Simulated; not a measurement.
Reactions of `FC[O][ZnH]`.

Gas-phase electronic energies from the program, PBE0-D4/def2-TZVP geometries. CCSD(T)/CBS adds triple-zeta CCSD(T) − MP2 to the extrapolated MP2 energy (def2 sets, frozen cores). This one scheme is used for every species. DFT in def2-TZVPP. Scalar relativity is left out up to krypton. Each species was taken in one conformer, which may not be the lowest.

```csv
reaction,B2PLYP (kcal/mol)
`FC[O][ZnH]` + `BS` → `B[S][ZnH]` + `OCF`,-5.6
`FC[O][ZnH]` + H–F → `[F][ZnH]` + `OCF`,-6.3
`FC[O][ZnH]` + `OC(F)F` → `FC(F)[O][ZnH]` + `OCF`,-2.8
`FC[O][ZnH]` + `O[SiH3]` → `[SiH3][O][ZnH]` + `OCF`,-3.0
```

Give the CCSD(T)/CBS values in the same order. (Estimate.)

The calculation gave: -6.9, -4.8, -2.5, -2.9 kcal/mol.

Largest T1 diagnostic: 0.018, for `[F][ZnH]`.

Wall-clock times of runs on species here: PBE0-D4/def2-TZVP vibrational analysis (9 runs), 1.2 s to 2.5 min each. They ran on 2 to 4 threads of AMD EPYC 7R13 or Arm Neoverse N1 (where recorded). Some shared hosts; development build.
